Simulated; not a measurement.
Consider the formal exchange of groups at the Se–C bond: `NC(F)[SeH]` + `[SH][SnH2][Cl]` → `[Cl][SnH2][SeH]` + `NC(F)S`.

Isolated molecules relaxed with PBE0-D4/def2-TZVP; ΔE leaves out vibrations. CCSD(T)/CBS is the MP2 limit (def2-TZVPP, def2-QZVPP) plus CCSD(T) − MP2 in def2-TZVPP, frozen cores. DFT in def2-TZVPP. Elements past krypton have def2 core potentials. For Se, Sn outer-core shells are correlated without core-valence functions, which leaves a few kJ/mol of doubt a bond. Scalar relativity is left out up to krypton. Each species was taken in one conformer, which may not be the lowest.

`NC(F)[SeH]`:

Cartesian coordinates in Å:
```
N -0.191 0.020 -1.278
C -0.160 0.341 0.087
F -1.435 0.453 0.578
Se 0.786 -1.036 1.164
H 0.615 0.349 -1.786
H -0.378 -0.954 -1.472
H 0.342 1.296 0.237
H 0.421 -0.468 2.469
```

`[SH][SnH2][Cl]`:

Z-matrix (Å, degrees):
```
Sn
Cl 1 2.333
S 1 2.385 2 109.0
H 1 1.697 2 106.9 3 -116.1
H 1 1.699 2 105.3 3 119.4
H 3 1.344 1 93.3 2 74.7
```

`[Cl][SnH2][SeH]`:

```xyz
6

Cl    2.250    0.678   -0.516
Sn    0.022    0.578    0.173
Se   -0.605   -1.812    0.630
H    -0.068    1.433    1.638
H    -0.875    1.221   -1.119
H    -0.724   -2.096   -0.806
```

`NC(F)S`:

```xyz
8

N    -0.204    0.956   -0.786
C     0.193    0.142    0.289
F     1.566    0.127    0.392
S    -0.385   -1.578    0.081
H    -0.171    0.493   -1.684
H    -1.091    1.409   -0.639
H    -0.194    0.550    1.224
H     0.286   -2.099    1.122
```

```
             level  ΔE (kcal/mol)  difference from CCSD(T)/CBS
            PBE-D4           -3.8                          0.7
         revPBE-D4           -3.6                          0.9
           ωB97X-V           -4.4                          0.1
           r2SCAN0           -4.6                         -0.1
      MP2/def2-SVP           -5.6                         -1.1
     CCSD/def2-SVP           -5.7                         -1.2
   CCSD/def2-TZVPP           -3.7                          0.8
SCS-MP2/def2-QZVPP           -4.0                          0.5
     MP2/CBS(def2)           -4.6                         -0.1
    CCSD/CBS(def2)           -4.8                         -0.3
       CCSD(T)/CBS           -4.5                            0
```

What do rigid-rotor, harmonic-oscillator terms from PBE0-D4/def2-TZVP frequencies (298.15 K, 1 bar) make of the CCSD(T)/CBS value? (Best estimate.)

Computed: ΔZPE = +0.2 kcal/mol, ΔH = -4.3 kcal/mol, ΔS = -1 J/(mol·K), ΔG = -4.3 kcal/mol.

Largest T1 diagnostic among the species: 0.012.

In def2-TZVPP, CCSD(T) changes the Hartree–Fock value by +2.0 kcal/mol (the triples alone add +0.2 kcal/mol) and MP2 changes it by +1.9 kcal/mol. From BLYP to BHLYP (50 % exact exchange), in def2-TZVPP and without D4, ΔE moves by −1.3 kcal/mol. Leaving LDA and LC-ωPBE aside and taking each functional with its dispersion term where it has one, the values, not all of them listed here, spread over 1.7 kcal/mol, from BHLYP-D4 to B97M-V.

CCSD(T)/CBS has its own doubt, a few kJ/mol and more with outer-core shells, so smaller differences from it don't rank the levels.

Wall times of runs on species here (6 to 8 atoms): revPBE-D4/def2-TZVPP single point (4 runs), 1.4 to 1.9 s each; PBE-D4/def2-TZVPP single point (4 runs), 1.6 to 2.3 s each; BHLYP-D4/def2-TZVPP single point (4 runs), 1.9 to 3.1 s each; wB97X-V/def2-TZVPP single point (4 runs), 4.7 to 7 s each; PBE0-D4/def2-TZVP relaxation (4 runs), 20 to 29 s each; PBE0-D4/def2-TZVP vibrational analysis (4 runs), 69 s to 1.7 min each. They ran on 2 threads of Arm Neoverse V2 or Intel Xeon Platinum 8581C (where recorded). Some hosts were shared, and the program was a development build.
